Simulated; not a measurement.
Reactions of CH$_{7}$BO$_{2}$Si, SMILES `B[SiH](O)OC`.

Gas-phase electronic energies from the program, PBE0-D4/def2-TZVP geometries. CBS: MP2 limit from def2 TZ/QZ plus the TZ coupled-cluster correction, frozen cores. This one scheme is used for every species. Double bonds are as drawn, so ΔE can hold a change between cis and trans. DFT in def2-TZVPP. For Se outer-core shells are correlated without core-valence functions, which leaves a few kJ/mol of doubt a bond. Scalar relativity is left out up to krypton. One conformer a species, not always the lowest. Close contacts that the SMILES don't draw, and that count in the energies: Cl···B 2.32 Å in `CB([SiH3])CCl`.

```json
{"reaction": "`B[SiH](O)OC` + `BCC[SiH3]` → `CO[SiH](O)[SiH3]` + `BCCB`", "CCSD(T)/CBS(def2) (kJ/mol)": "-44"}
{"reaction": "`B[SiH](O)OC` + `O=C/C=C\\O` → `B[SiH](O)C=O` + `CO/C=C/O`", "CCSD(T)/CBS(def2) (kJ/mol)": "241"}
{"reaction": "`B[SiH](O)OC` + `C[SiH2][Se]C=O` → `B[Se][SiH2]C` + `CO[SiH](O)C=O`", "CCSD(T)/CBS(def2) (kJ/mol)": "-113"}
{"reaction": "`B[SiH](O)OC` + `OC1(F)CC1` → `BC1(O)CC1` + `CO[SiH](O)F`", "CCSD(T)/CBS(def2) (kJ/mol)": "?"}
{"reaction": "`B[SiH](O)OC` + `C=C=C=CF` → `BC=C=C=C` + `CO[SiH](O)F`", "CCSD(T)/CBS(def2) (kJ/mol)": "?"}
{"reaction": "`B[SiH](O)OC` + `FC1=C[SiH2]O1` → `CO[SiH](O)F` + `BC1=C[SiH2]O1`", "CCSD(T)/CBS(def2) (kJ/mol)": "-270"}
{"reaction": "`B[SiH](O)OC` + disiloxane → `BO[SiH3]` + `CO[SiH](O)[SiH3]`", "CCSD(T)/CBS(def2) (kJ/mol)": "-56"}
{"reaction": "`B[SiH](O)OC` + CH₃SH → `CO[SiH](O)S` + `BC`", "CCSD(T)/CBS(def2) (kJ/mol)": "-158"}
{"reaction": "`B[SiH](O)OC` + `C[SiH2]N(C)[SiH3]` → `BN([SiH3])[SiH2]C` + `CO[SiH](C)O`", "CCSD(T)/CBS(def2) (kJ/mol)": "-252"}
{"reaction": "`B[SiH](O)OC` + `CB([SiH3])CCl` → `BB(C)CCl` + `CO[SiH](O)[SiH3]`", "CCSD(T)/CBS(def2) (kJ/mol)": "?"}
```

Task: Fill in the missing values. (Estimate.)

Result: The calculation gave: `B[SiH](O)OC` + `OC1(F)CC1` → `BC1(O)CC1` + `CO[SiH](O)F`: -278.0 kJ/mol; `B[SiH](O)OC` + `C=C=C=CF` → `BC=C=C=C` + `CO[SiH](O)F`: -323.0 kJ/mol; `B[SiH](O)OC` + `CB([SiH3])CCl` → `BB(C)CCl` + `CO[SiH](O)[SiH3]`: -26.4 kJ/mol.

Largest T1 diagnostic: 0.018, for `O=C/C=C\O`.

Wall-clock times of runs on species here (6 to 16 atoms): PBE0-D4/def2-TZVPP single point (27 runs), 0.35 to 13 s each on 2 to 4 threads, plus one NVIDIA H100 GPU for 3 of the runs; CCSD(T)/def2-TZVPP single point (27 runs), 1.4 s to 7.6 min each on 2 to 4 threads, plus one NVIDIA H100 GPU for 3 of the runs. They ran on various AMD EPYC, Arm Neoverse and Intel Xeon processors (where recorded). Some hosts and some GPUs were shared, so the times are rough. The program was a development build.
